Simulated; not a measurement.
Ideal-gas functions of `N[SiH]1C=N1` at 400 K and 1 bar, from a frequency run at PBE0-D4/def2-TZVP.

Molar mass 72.14 g/mol, point group C1 (symmetry number 1), electronic degeneracy 1, moments of inertia 27.576, 111.01, 113.432 u Å². Harmonic wavenumbers (cm⁻¹, unscaled): 175, 264, 281, 323, 617, 687, 739, 796, 848, 903, 979, 1213, 1547, 1574, 2289, 3074, 3623, 3724.

Use S(trans) = R[1.5 ln M + 2.5 ln T − 1.1517]; rotational temperatures θ = 24.2544 K / I; S(rot) = R[ln(√π/σ · √(T³/θAθBθC)) + 1.5]; for each mode x = 1.438777 ν̃/T, S = R[x/(eˣ − 1) − ln(1 − e⁻ˣ)] and H = RT x/(eˣ − 1); 1 cm⁻¹ = 0.0119627 kJ/mol; R = 8.31446 J/(mol·K).

Q: By hand: the entropy, in J/(mol·K).

A: Translation 168.3. Rotation: θ = 0.8795, 0.2185, 0.2138 K, giving 105.2. Vibration, mode by mode: 12.30, 9.05, 8.57, 7.52, 3.21, 2.63, 2.27, 1.93, 1.66, 1.42, 1.14, 0.57, 0.21, 0.19, 0.02, 0.00, 0.00, 0.00, in all 52.7. Electronic 0.0. Sum 326.2 J/(mol·K).

Q: By hand: H − E and G − E in kJ/mol, counted from the electronic energy.

A: Zero-point energy ½ × 23656 × 0.0119627 = 141.5; thermal vibration 12.6; translation, rotation and pV give 4 RT = 13.3. H − E = 167.4 kJ/mol, and G − E = 167.4 − 400 × 326.2/1000 = 36.9 kJ/mol.

Vibration gives 16 % of the entropy. The sum counts one conformer and one mirror image; others add a mixing term.

Wall-clock times of runs on this molecule (8 atoms): PBE0-D4/def2-TZVP relaxation, 31 s; PBE0-D4/def2-TZVP vibrational analysis, 1.7 min. They ran on 2 threads of Arm Neoverse V1. The hosts were shared, and the program was a development build.
